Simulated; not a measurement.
All-electron atom: Cf I in [Rn] 5f10 7s1 7d1 (not the ground configuration). All-electron calculation, Dirac Kohn-Sham, BLYP, spin-unpolarised, spherical densities, finite nucleus; open shells fill j = l - 1/2 first; Fermi nuclear charge, rms radius 5.84 fm (estimated from 0.836 A^(1/3) + 0.57 fm). Program: a radial shooting solver on a logarithmic mesh with Libxc functionals.

Unscreened Slater integrals over Kohn-Sham orbitals (eV). Large and small components are both included.

F0(7d3/2,7d3/2): 2.0010
F2(7d3/2,7d3/2): 1.1311
F0(7d3/2,7s1/2): 2.5042
G2(7d3/2,7s1/2): 0.057686
F0(7d3/2,5f7/2): 2.6111
F2(7d3/2,5f7/2): 0.14263
G3(7d3/2,5f7/2): 0.045587
G5(7d3/2,5f7/2): 0.034383
F0(7d3/2,5f5/2): 2.6132
F2(7d3/2,5f5/2): 0.13632
G1(7d3/2,5f5/2): 0.055363
G3(7d3/2,5f5/2): 0.042676
F0(7s1/2,7s1/2): 6.8173
F0(7s1/2,5f7/2): 8.6018
G3(7s1/2,5f7/2): 0.54335
F0(7s1/2,5f5/2): 8.6328
G3(7s1/2,5f5/2): 0.49365
F0(5f7/2,5f7/2): 20.426
F2(5f7/2,5f7/2): 9.8818
F4(5f7/2,5f7/2): 6.3800
F6(5f7/2,5f7/2): 4.6605
F0(5f7/2,5f5/2): 20.817
F2(5f7/2,5f5/2): 10.097
F4(5f7/2,5f5/2): 6.5272
G2(5f7/2,5f5/2): 10.081
G4(5f7/2,5f5/2): 6.5192
G6(5f7/2,5f5/2): 4.7657
F0(5f5/2,5f5/2): 21.227
F2(5f5/2,5f5/2): 10.332
F4(5f5/2,5f5/2): 6.6910

Cost: the calculation behind this took 0.6 s (wall time) on one thread (processor not recorded).
